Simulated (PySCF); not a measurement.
Screening by computed properties: pick the candidate that meets the target.

All species are isolated and taken at one optimised geometry, non-relativistic unless stated; the electronic structure was computed with PySCF and density fitting.

The conformers computed, where there is a choice (atom-mapped SMILES and torsion angles):
- `[CH3:1][O:2][C@:3]1([F:4])[CH:5]=[CH:6][O:7][CH2:8]1`: C1–O2–C3–F4 64°
- `[CH3:1][C:2]([CH3:3])([CH2:4][F:5])[O:6][SiH3:7]`: C1–C2–C4–F5 -52°, C1–C2–O6–Si7 71°
- `[CH3:1][O:2][SiH2:3][CH2:4][CH2:5][CH2:6][F:7]`: C1–O2–Si3–C4 -179°, O2–Si3–C4–C5 -177°, Si3–C4–C5–C6 -178°, C4–C5–C6–F7 -178°
- `[CH3:1][S:2][c:3]1[cH:4][cH:5][p:6][c:7]([Cl:8])[n:9]1`: C1–S2–C3–C4 180°

The conformers of `O=C1CCC[C@@H](F)O1` aren't listed.

Problem. Wanted: smallest rotational constant below 1.5 GHz (GFN2-xTB) and HOMO energy below -8.1 eV (PBE0/def2-SVPD), at GFN2-xTB geometries. Which candidate meets both?
A. `CO[C@]1(F)C=COC1`
B. `CO[SiH2]CCCF`
C. `CC(C)(CF)O[SiH3]`
D. `CSc1ccpc(Cl)n1`

Solution. B. Computed values:
```csv
species,smallest rotational constant,HOMO energy
CSc1ccpc(Cl)n1,0.512 GHz,-6.55 eV
CO[SiH2]CCCF,0.594 GHz,-8.19 eV
CC(C)(CF)O[SiH3],1.391 GHz,-8.06 eV
CO[C@]1(F)C=COC1,1.546 GHz,-7.01 eV
```

Problem. Wanted: static isotropic polarisability below 70 au (PBE0/def2-SVPD) and electronic spatial extent ⟨r²⟩ about the centre of nuclear charge below 1700 bohr² (PBE0/def2-SVPD), at GFN2-xTB geometries. Which candidate meets both?
A. `CSc1ccpc(Cl)n1`
B. `CC(C)(CF)O[SiH3]`
C. `CC1=PC=PC(C)=P1`
D. `CO[C@]1(F)C=COC1`
E. `CO[SiH2]CCCF`

Solution. D. Computed values:
```csv
species,static isotropic polarisability,electronic spatial extent ⟨r²⟩ about the centre of nuclear charge
CO[C@]1(F)C=COC1,65.6 au,870 bohr²
CC(C)(CF)O[SiH3],78.8 au,996 bohr²
CO[SiH2]CCCF,80.6 au,1804 bohr²
CSc1ccpc(Cl)n1,132.4 au,2007 bohr²
CC1=PC=PC(C)=P1,137.6 au,1570 bohr²
```

Problem. Wanted: lowest singlet excitation above 6 eV (TDDFT PBE0/def2-SVPD) and HOMO–LUMO gap below 8.2 eV (PBE0/def2-SVPD), at GFN2-xTB geometries. Which candidate meets both?
A. `p1c(Cl)nc(cc1)SC`
B. `CC(C)(CF)O[SiH3]`
C. `CO[C@]1(F)C=COC1`
D. `Cc1pcpc(C)p1`
E. `O=C1CCC[C@@H](F)O1`

Solution. C. Computed values:
| species | lowest singlet excitation | HOMO–LUMO gap |
| --- | --- | --- |
| Cc1pcpc(C)p1 | 3.60 eV | 4.75 eV |
| p1c(Cl)nc(cc1)SC | 4.01 eV | 4.52 eV |
| O=C1CCC[C@@H](F)O1 | 5.66 eV | 7.92 eV |
| CO[C@]1(F)C=COC1 | 6.41 eV | 7.10 eV |
| CC(C)(CF)O[SiH3] | 7.08 eV | 8.40 eV |

Problem. Wanted: lowest triplet excitation (Tamm–Dancoff) between 3 eV and 5 eV (TDA PBE0/def2-SVPD) and dipole moment below 2 D (PBE0/def2-SVPD), at GFN2-xTB geometries. Which candidate meets both?
A. `CSc1ccpc(Cl)n1`
B. `CO[C@]1(F)C=COC1`
C. `Cc1pcpc(C)p1`
D. `CC(C)(CF)O[SiH3]`

Solution. B. Computed values:
```csv
species,lowest triplet excitation (Tamm–Dancoff),dipole moment
Cc1pcpc(C)p1,2.52 eV,0.65 D
CSc1ccpc(Cl)n1,2.65 eV,2.11 D
CO[C@]1(F)C=COC1,4.17 eV,1.60 D
CC(C)(CF)O[SiH3],6.78 eV,1.81 D
```

Cost: 6 timed runs behind this (TDDFT PBE0/def2-SVPD; inputs of 14 to 18 atoms) took 35 to 70 s of wall time each (median 46 s), on one thread of various Arm Neoverse and Intel Xeon processors. The hosts were shared with other jobs.
